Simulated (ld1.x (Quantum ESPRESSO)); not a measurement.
## An odd input for ld1.x (Quantum ESPRESSO) 7.5 (plutonium (Pu))

Command:

```bash
ld1.x < Pu.in > Pu.out
```

Input:

```
&input
   title='Pu', zed=94., rel=1, dft='PW91', iswitch=3,
   config='[Rn] 5f6 6d0 7s2 7p0',
   nld=4, rlderiv=2.30, eminld=-6.0, emaxld=5.0, deld=0.02
 /
 &inputp
   pseudotype=2, tm=.true., lloc=1,
   nlcc=.false.,
   file_pseudopw='Pu.UPF', file_wfcaegen='ae.wfc', file_wfcncgen='nc.wfc', file_beta='beta', file_chi='chi'
 /
4
6S  1  0   2.00   0.00  2.05  2.05  0.0
6D  3  2   0.00   0.00  0.95  0.95  0.0
5F  4  3   6.00   0.00  1.50  1.50  0.0
6P  2  1   7.00   0.00  2.10  2.10  0.0
 &test
   configts(1)='5f6 6s2 6p6 6d0 7s2 7p0'
 /
```

This is an input that runs to its end, with one change: occupation of 6P in the list raised by one against config. The unchanged file is no sound one. Note: ghost state, extra bound levels that the all-electron valence spectrum of the same l lacks: d at -4.2 eV. A true bound ghost makes a file unfit for plane-wave use. The potential misses its own reference levels by up to 0.4 eV.

Question: How does the run end?

Answer: The program refuses the input: "read_psconfig: occupations (l) wrong".

```
Program LD1 v.7.5

 %%%%%%%%%%%%%%%%%%%%%%%%%%%%%%%%%%%%%%%%%%%%%%%%%%%%%%%%%%%%%%%%%%%%%%%%%%%%%%
     Error in routine read_psconfig (4):
     occupations (l) wrong
 %%%%%%%%%%%%%%%%%%%%%%%%%%%%%%%%%%%%%%%%%%%%%%%%%%%%%%%%%%%%%%%%%%%%%%%%%%%%%%

     stopping ...
```
